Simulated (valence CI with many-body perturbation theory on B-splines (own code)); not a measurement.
# E1 transitions of Og³⁵⁺

Level of theory: configuration interaction combined with many-body perturbation theory (CI+MBPT): five valence electrons over a frozen Dirac-Fock core [Xe] 4f14 5d10, a basis of 7 s, 7 p, 7 d, 7 f, 4 g, 2 h functions for each j, with the one-electron correlation potential Σ1 (screened to all orders), the two-electron term Σ2, the three-electron term Σ3, Breit, model QED; selected single and double excitations, second order for the rest, scaled by the run's own slope (own B-spline code, finite nucleus).

The last digits are not significant, and no measured levels were compared; by estimate large intervals hold to a few tenths of a per cent, small ones and those within an open d or f shell to about a per cent. Among the levels kept, up to 770 cm⁻¹ of a level comes from second order outside the variational space, and about a tenth of that is noise between levels of different J, which matters for small intervals. The start configuration was taken from a lighter ion of the sequence.

Lines 151 to 200 of 504 in falling wavelength, among levels below 46.164 eV, chosen from the strongest by gf and those to the six lowest levels. Wavelengths and rates use the calculated energies. Electric multipoles are in the length gauge, E1 and E2 with the static RPA response of the core. Weak lines are less certain than strong ones. Lines between different terms over intervals too small for the method are left out, as are lines whose strength nearly cancels. The highest levels of a list are the least certain.

Levels are named by their leading jj configuration (3d3/2^4 stands for four electrons in 3d with j = 3/2), which in mixed levels can hold well under half, so a name can repeat and another be missing. Letters in brackets count levels of one name in rising energy.

| λ vac (nm) | Upper | Lower | A (s⁻¹) | S (a.u.) |
| --- | --- | --- | --- | --- |
| 83.23 | (5f5/2^2 5f7/2^2 6s) J=17/2 [b] | (5f5/2^3 5f7/2^2) J=15/2 [c] | 3.22e+04 | 1.65e-04 |
| 83.22 | (5f5/2^2 5f7/2^2 6s) J=13/2 [d] | (5f5/2^3 5f7/2^2) J=13/2 [d] | 6.82e+04 | 2.72e-04 |
| 83.18 | (5f5/2^2 5f7/2^3) J=11/2 [e] | (5f5/2^3 5f7/2 6s) J=9/2 [a] | 1.00e+04 | 3.42e-05 |
| 82.87 | (5f5/2^3 5f7/2 6s) J=7/2 [f] | (5f5/2^4 5f7/2) J=7/2 [c] | 1.56e+04 | 3.50e-05 |
| 82.81 | (5f5/2^2 5f7/2^2 6s) J=15/2 [d] | (5f5/2^3 5f7/2^2) J=13/2 [d] | 3.83e+04 | 1.72e-04 |
| 82.70 | (5f5/2^2 5f7/2^2 6s) J=11/2 [b] | (5f5/2^3 5f7/2^2) J=11/2 [b] | 9.45e+03 | 3.16e-05 |
| 82.30 | (5f5/2^2 5f7/2^2 6s) J=13/2 [a] | (5f5/2^3 5f7/2^2) J=11/2 [a] | 1.29e+04 | 4.98e-05 |
| 82.21 | (5f5/2^2 5f7/2^2 6s) J=13/2 [b] | (5f5/2^3 5f7/2^2) J=13/2 [b] | 1.21e+04 | 4.64e-05 |
| 81.87 | (5f5/2^3 5f7/2 6s) J=1/2 [a] | (5f5/2^4 5f7/2) J=1/2 | 1.45e+04 | 7.88e-06 |
| 81.79 | (5f5/2^3 5f7/2 6s) J=15/2 [a] | (5f5/2^4 5f7/2) J=13/2 | 1.45e+04 | 6.25e-05 |
| 81.71 | (5f5/2^4 6s) J=7/2 | (5f5/2^5) J=5/2 | 5.74e+03 | 1.24e-05 |
| 81.68 | (5f5/2^2 5f7/2^3) J=9/2 [g] | (5f5/2^3 5f7/2 6s) J=11/2 [b] | 1.31e+04 | 3.52e-05 |
| 81.63 | (5f5/2^2 5f7/2^3) J=11/2 [h] | (5f5/2^3 5f7/2 6s) J=11/2 [b] | 1.14e+04 | 3.68e-05 |
| 81.35 | (5f5/2^3 5f7/2 6s) J=3/2 [c] | (5f5/2^4 5f7/2) J=5/2 [b] | 4.14e+05 | 4.39e-04 |
| 81.31 | (5f5/2^2 5f7/2^2 6s) J=13/2 [d] | (5f5/2^3 5f7/2^2) J=11/2 [e] | 5.12e+04 | 1.90e-04 |
| 81.20 | (5f5/2^2 5f7/2^2 6s) J=9/2 [b] | (5f5/2^3 5f7/2^2) J=11/2 [b] | 1.72e+04 | 4.55e-05 |
| 80.89 | (5f5/2^2 5f7/2^2 6s) J=13/2 [c] | (5f5/2^3 5f7/2^2) J=15/2 [c] | 1.18e+04 | 4.30e-05 |
| 80.76 | (5f5/2^2 5f7/2^2 6s) J=15/2 [a] | (5f5/2^3 5f7/2^2) J=17/2 [a] | 9.57e+03 | 3.98e-05 |
| 80.39 | (5f5/2^2 5f7/2^2 6s) J=11/2 [b] | (5f5/2^3 5f7/2^2) J=9/2 [c] | 1.47e+04 | 4.54e-05 |
| 79.98 | (5f5/2^3 5f7/2 6s) J=11/2 [b] | (5f5/2^4 5f7/2) J=13/2 | 2.48e+04 | 7.52e-05 |
| 79.92 | (5f5/2^2 5f7/2^2 6s) J=3/2 [b] | (5f5/2^3 5f7/2^2) J=5/2 [c] | 5.33e+04 | 5.37e-05 |
| 79.61 | (5f5/2^3 5f7/2 6s) J=9/2 [d] | (5f5/2^4 5f7/2) J=11/2 [b] | 2.68e+04 | 6.67e-05 |
| 79.49 | (5f5/2^2 5f7/2^2 6s) J=5/2 [c] | (5f5/2^3 5f7/2^2) J=5/2 [c] | 5.29e+04 | 7.87e-05 |
| 79.49 | (5f5/2^2 5f7/2^2 6s) J=13/2 [e] | (5f5/2^3 5f7/2^2) J=13/2 [d] | 2.75e+04 | 9.53e-05 |
| 79.48 | (5f5/2^2 5f7/2^2 6s) J=7/2 [b] | (5f5/2^3 5f7/2^2) J=9/2 [d] | 4.93e+04 | 9.77e-05 |
| 79.36 | (5f5/2^2 5f7/2^2 6s) J=15/2 [b] | (5f5/2^3 5f7/2^2) J=17/2 [b] | 3.06e+04 | 1.21e-04 |
| 79.35 | (5f5/2^2 5f7/2^2 6s) J=5/2 [e] | (5f5/2^3 5f7/2^2) J=5/2 [e] | 3.65e+04 | 5.40e-05 |
| 79.10 | (5f5/2^2 5f7/2^2 6s) J=13/2 [b] | (5f5/2^3 5f7/2^2) J=15/2 [b] | 2.59e+04 | 8.86e-05 |
| 79.01 | (5f5/2^2 5f7/2^2 6s) J=5/2 [e] | (5f5/2^3 5f7/2^2) J=7/2 [e] | 1.16e+05 | 1.70e-04 |
| 78.74 | (5f5/2^2 5f7/2^2 6s) J=15/2 [c] | (5f5/2^3 5f7/2^2) J=15/2 [c] | 5.27e+04 | 2.03e-04 |
| 78.68 | (5f5/2^3 5f7/2 6s) J=13/2 [a] | (5f5/2^4 5f7/2) J=15/2 | 9.55e+03 | 3.22e-05 |
| 78.67 | (5f5/2^2 5f7/2^2 6s) J=7/2 [e] | (5f5/2^3 5f7/2^2) J=5/2 [e] | 2.66e+04 | 5.11e-05 |
| 78.61 | (5f5/2^3 5f7/2 6s) J=9/2 [f] | (5f5/2^4 5f7/2) J=7/2 [c] | 1.74e+04 | 4.17e-05 |
| 78.33 | (5f5/2^2 5f7/2^2 6s) J=7/2 [e] | (5f5/2^3 5f7/2^2) J=7/2 [e] | 7.46e+04 | 1.42e-04 |
| 78.25 | (5f5/2^2 5f7/2^2 6s) J=9/2 [f] | (5f5/2^3 5f7/2^2) J=7/2 [e] | 2.38e+04 | 5.63e-05 |
| 78.22 | (5f5/2^2 5f7/2^2 6s) J=15/2 [a] | (5f5/2^3 5f7/2^2) J=13/2 [a] | 1.05e+04 | 3.97e-05 |
| 78.17 | (5f5/2^2 5f7/2^3) J=9/2 [g] | (5f5/2^3 5f7/2 6s) J=9/2 [b] | 2.33e+04 | 5.50e-05 |
| 78.13 | (5f5/2^2 5f7/2^2 6s) J=11/2 [e] | (5f5/2^3 5f7/2^2) J=13/2 [d] | 2.57e+05 | 7.25e-04 |
| 78.10 | (5f5/2^2 5f7/2^2 6s) J=11/2 [a] | (5f5/2^3 5f7/2^2) J=11/2 [a] | 1.16e+04 | 3.26e-05 |
| 77.95 | (5f5/2^2 5f7/2^2 6s) J=9/2 [e] | (5f5/2^3 5f7/2^2) J=11/2 [d] | 5.72e+04 | 1.34e-04 |
| 77.87 | (5f5/2^3 5f7/2 6s) J=11/2 [c] | (5f5/2^4 5f7/2) J=9/2 [b] | 8.72e+04 | 2.44e-04 |
| 77.82 | (5f5/2^2 5f7/2^2 6s) J=9/2 [f] | (5f5/2^3 5f7/2^2) J=11/2 [e] | 1.64e+04 | 3.81e-05 |
| 77.77 | (5f5/2^3 5f7/2 6s) J=11/2 [b] | (5f5/2^4 5f7/2) J=11/2 [a] | 8.60e+04 | 2.40e-04 |
| 77.65 | (5f5/2^2 5f7/2^3) J=9/2 [e] | (5f5/2^3 5f7/2 6s) J=11/2 [a] | 2.33e+04 | 5.38e-05 |
| 77.61 | (5f5/2^3 5f7/2 6s) J=3/2 [a] | (5f5/2^4 5f7/2) J=1/2 | 3.39e+04 | 3.12e-05 |
| 77.43 | (5f5/2^3 5f7/2 6s) J=9/2 [b] | (5f5/2^4 5f7/2) J=9/2 [a] | 2.64e+04 | 6.04e-05 |
| 77.02 | (5f5/2^2 5f7/2^2 6s) J=19/2 | (5f5/2^3 5f7/2^2) J=17/2 [b] | 7.30e+03 | 3.29e-05 |
| 76.99 | (5f5/2^3 5f7/2 6s) J=3/2 [d] | (5f5/2^4 5f7/2) J=3/2 [b] | 3.89e+04 | 3.51e-05 |
| 76.98 | (5f5/2^2 5f7/2^2 6s) J=9/2 [d] | (5f5/2^3 5f7/2^2) J=7/2 [c] | 1.83e+04 | 4.11e-05 |
| 76.95 | (5f5/2^2 5f7/2^2 6s) J=11/2 [b] | (5f5/2^3 5f7/2^2) J=9/2 [b] | 2.12e+04 | 5.71e-05 |

Run time: the run behind this took 21 min on one thread of Intel Xeon at 2.3 GHz. The host was shared with other jobs.
